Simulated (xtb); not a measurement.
Cl$_{3}$Ti, charge +1, singlet, geometry from GFN2-xTB (such geometries of metal compounds can be far from the true shape) (the multiplicity is a formal guess).

The xtb input:
```
$ xtb coord --gfn 2 --chrg 1 --json

# file coord
$coord
      0.2062541768       1.0638355704       0.6809869786  ti
      3.4051120171      -0.7195107842      -0.9449206801  cl
     -1.4873575690      -2.0295466393       2.5834214925  cl
     -2.1846716302       1.3723290517      -2.5197780678  cl
$end
```

Problem. Give the partial charges in atom order at the level xtb with GFN2-xTB.

Solution. Ti1 0.94, Cl2 0.02, Cl3 0.02, Cl4 0.02

Problem. Give the HOMO-LUMO gap at the level GFN2-xTB.

Solution. 2.14 eV

Problem. Predict the total energy from GFN2-xTB.

Solution. -14.9363 Eh
